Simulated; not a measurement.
Results of a calculation; reference values are marked as such.
Mt, configuration [Rn] 5f14 6d7 7s1 7p1 (a chosen configuration; the ground configuration is not known).

Level of theory: scalar-relativistic Kohn-Sham, PBE, spin-polarised, spherical densities, finite nucleus; open shells are filled with parallel spins first (spin-orbit coupling, left out, can overturn this in heavy ions); Fermi nuclear charge, rms radius 6.02 fm (estimated from 0.836 A^(1/3) + 0.57 fm) (a radial shooting solver on a logarithmic mesh with Libxc functionals).

Energy parts (eV):
part                       energy
total                 -1186121.27
kinetic                1534107.25
electron-nucleus      -3128918.72
Hartree                 426314.11
exchange-correlation    -17623.90

Orbitals (lengths in bohr, moments of r in powers of bohr; <r^-3> diverges for s and p1/2; r(max) is where P^2 peaks):
orbital  occ.  eigenvalue (eV)  <r^-3>    r(max)   <1/r>
1s up       1        -178472.2       -  0.005670   174.5
1s down     1        -178472.2       -  0.005670   174.5
2s up       1        -35845.10       -   0.03618   41.22
2s down     1        -35845.01       -   0.03618   41.22
2p up       3        -27456.34  101800   0.03305   30.22
2p down     3        -27456.25  101800   0.03305   30.22
3s up       1        -9529.343       -    0.1043   14.79
3s down     1        -9529.303       -    0.1043   14.79
3p up       3        -7281.457   26480    0.1119   11.81
3p down     3        -7281.417   26480    0.1119   11.81
3d up       5        -5834.161    2420   0.09254   10.68
3d down     5        -5834.094    2420   0.09254   10.68
4s up       1        -2675.109       -    0.2311   6.478
4s down     1        -2675.027       -    0.2311   6.478
4p up       3        -1946.793    7588    0.2564   5.346
4p down     3        -1946.717    7587    0.2564   5.346
4d up       5        -1395.595   651.5    0.2590   4.793
4d down     5        -1395.506   651.5    0.2590   4.793
4f up       7        -872.0419   152.6    0.2189   4.439
4f down     7        -871.9567   152.6    0.2189   4.440
5s up       1        -671.0464       -    0.4625   3.053
5s down     1        -670.8569       -    0.4625   3.053
5p up       3        -430.9603    2114    0.5265   2.522
5p down     3        -430.7930    2113    0.5266   2.522
5d up       5        -233.2957   158.1    0.5807   2.145
5d down     5        -233.1243   158.1    0.5807   2.145
5f up       7         -52.1459   25.21    0.6542   1.677
5f down     7         -51.7841   25.35    0.6539   1.682
6s up       1        -114.3256       -    0.9321   1.355
6s down     1        -113.5834       -    0.9307   1.361
6p up       3         -53.2799   382.4     1.136   1.036
6p down     3         -51.8315   391.0     1.131   1.045
6d up       5          -8.6724   14.15     1.537  0.6658
6d down     2          -6.4063   14.55     1.518  0.6696
7s up       1         -10.5154       -     2.241  0.4865
7s down     0          -8.1944       -     2.253  0.4753
7p up       1          -2.4441   24.21     3.358  0.2956

The highest occupied level is 7p up at -2.444 eV. The configuration is held as typed, so some empty levels lie below it. Spin moment in Bohr magnetons: 5.

Run time: the calculation behind this needed 0.42 s of wall time on one thread (processor not recorded).
